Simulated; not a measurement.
The gradient vanishes at this geometry of ClH3O2Si2.

```xyz
8

O      2.3028     0.2240    -0.7665
Cl    -0.9950     2.0587     0.9197
O     -2.2507    -0.6139     0.4337
Si    -0.9984     0.2679    -0.1386
Si     1.0885    -0.7550    -0.2150
H      2.5337     0.9614    -0.1974
H     -2.6752    -0.3477     1.2535
H      0.9944    -1.7953    -1.2895
```
Charge 0, spin multiplicity 1.

**Question.** Is this stationary point a minimum or a saddle point for PBE0/def2-TZVP, restricted? Give the evidence from the Hessian.

**Answer.** Minimum. Modes (cm⁻¹): 57, 123, 140, 201, 237, 319 (the lowest ones). Another start of this set ends 1.56 eV lower at this level (bonds 1 Cl–Si, 1 H–O, 2 H–Si, 3 O–Si; C1).
